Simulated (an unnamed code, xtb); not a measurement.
Species: PbClF (charge 0, singlet). SMILES: [F][Pb][Cl]

Atoms: Pb1, F2, Cl3. Bonds: Pb1-F2, Pb1-Cl3.

Optimised bond lengths (Å) and angles (degrees) at several levels: GFN-FF with xtb; GFN2-xTB with xtb; HF/def2-TZVP with the unnamed code; SVWN5/def2-TZVP with the unnamed code; r2SCAN/def2-TZVP with the unnamed code; PBE0/def2-TZVP with the unnamed code; wB97X-V/def2-TZVP with the unnamed code.

```csv
coordinate,GFN-FF,GFN2-xTB,HF/def2-TZVP,SVWN5/def2-TZVP,r2SCAN/def2-TZVP,PBE0/def2-TZVP,wB97X-V/def2-TZVP
Pb1-F2,1.966,2.096,2.017,…,2.044,2.040,2.037
Pb1-Cl3,2.415,2.468,2.465,…,2.459,2.453,2.445
F2-Pb1-Cl3,97.8,101.6,96.4,…,96.9,97.7,97.0
```

Problem. What belongs in the gaps?

Solution. 
- Pb1-F2, SVWN5/def2-TZVP: 2.035
- Pb1-Cl3, SVWN5/def2-TZVP: 2.433
- F2-Pb1-Cl3, SVWN5/def2-TZVP: 97.2
